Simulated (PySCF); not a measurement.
Rn⁺: ionisation energy

Rn⁺ [Xe] 4f14 5d10 6s2 6p5 (2P) → Rn²⁺ [Xe] 4f14 5d10 6s2 6p4 (3P), as a difference of total energies. Computed with PySCF 2.14 in aug-cc-pwCVDZ-PP with ECP60MDF (6s5p4d1f, 48 functions), with scalar relativity through the core potential. Correlated levels: valence: 5s2 5p6 5d10 frozen; valence and next inner shell: nothing frozen outside the core potential. The calculations carry no spin-orbit coupling.

```json
{"method": "UHF", "ionisation energy (eV)": "18.869"}
{"method": "LDA", "ionisation energy (eV)": "20.187"}
{"method": "PBE", "ionisation energy (eV)": "19.845"}
{"method": "PBE0", "ionisation energy (eV)": "19.883"}
{"method": "r2SCAN", "ionisation energy (eV)": "19.842"}
{"method": "HSE06", "ionisation energy (eV)": "19.899"}
{"method": "LC-wPBE", "ionisation energy (eV)": "19.903"}
{"method": "BP86", "ionisation energy (eV)": "20.013"}
{"method": "TPSS", "ionisation energy (eV)": "19.837"}
{"method": "MP2 (valence)", "ionisation energy (eV)": "19.374"}
{"method": "SCS-MP2 (valence)", "ionisation energy (eV)": "19.360"}
{"method": "MP2 (valence and next inner shell)", "ionisation energy (eV)": "19.534"}
{"method": "SCS-MP2 (valence and next inner shell)", "ionisation energy (eV)": "19.459"}
```

Problem. How much does correlation contribute at MP2 (valence and next inner shell)?

Solution. 19.534 − (18.869) = 0.665 eV, measured against UHF.

Spin-orbit coupling is strong in these open shells (close to jj coupling). The scalar numbers leave it out and a first-order estimate fails, so it can dominate the gap to the real levels.

Errors of the correlated levels include the incompleteness of this basis and the frozen core.

For comparison: 18.99 ± 0.06 eV (theoretical estimate listed by NIST; NIST Atomic Spectra Database, ionization energies).
